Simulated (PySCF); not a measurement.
CH₂I, charge +1, singlet, geometry from GFN2-xTB (a state made from the parent by changing its charge) (core potentials on I). Base run: DF-B3LYP/def2-SVP run with PySCF.

PySCF was given this input:
```python
from pyscf import gto, scf, dft

mol = gto.M(
    atom='''
C    -1.700271   -0.019340   -0.013370
I     0.277372    0.003155    0.002181
H    -2.260058    0.918110   -0.044799
H    -2.239016   -0.969285    0.009421
''',
    basis='def2-svp',
    ecp={'I': 'def2-svp'},
    charge=1,
    spin=0,
    verbose=4,
)

mf = dft.RKS(mol)
mf.xc = 'b3lyp'
mf = mf.density_fit(auxbasis='def2-universal-jkfit')
mf.kernel()
mf.analyze()
```

Each row names what was changed in the base input (with any setting that the change needs).

```
change              basis functions      E (Eh)  HOMO (eV)  HOMO-LUMO gap (eV)
------------------  ---------------  ----------  ---------  ------------------
base                             50  -336.69536     -14.14                3.33
basis = LANL2DZ                  21   -50.30567     -14.32                3.38
basis = def2-SV(P)               44  -336.69058     -14.16                3.35
basis = def2-SVPD                 ?           ?     -14.13                   ?
basis = def2-TZVP                93  -336.75482     -14.12                3.38
basis = def2-TZVPP              109  -336.75558     -14.12                3.38
basis = def2-TZVPD                ?           ?     -14.12                3.38
basis = def2-QZVP               199  -336.75970     -14.13                3.38
basis = def2-QZVPP              199  -336.75970     -14.13                3.38
```

Q: Some entries are withheld; supply them.

A: 
- basis = def2-SVPD, basis functions: 71
- basis = def2-SVPD, E (Eh): -336.69816
- basis = def2-SVPD, HOMO-LUMO gap (eV): 3.32
- basis = def2-TZVPD, basis functions: 114
- basis = def2-TZVPD, E (Eh): -336.75502

Totals compare only among sets that treat the same electrons; sets with core potentials leave the core out.
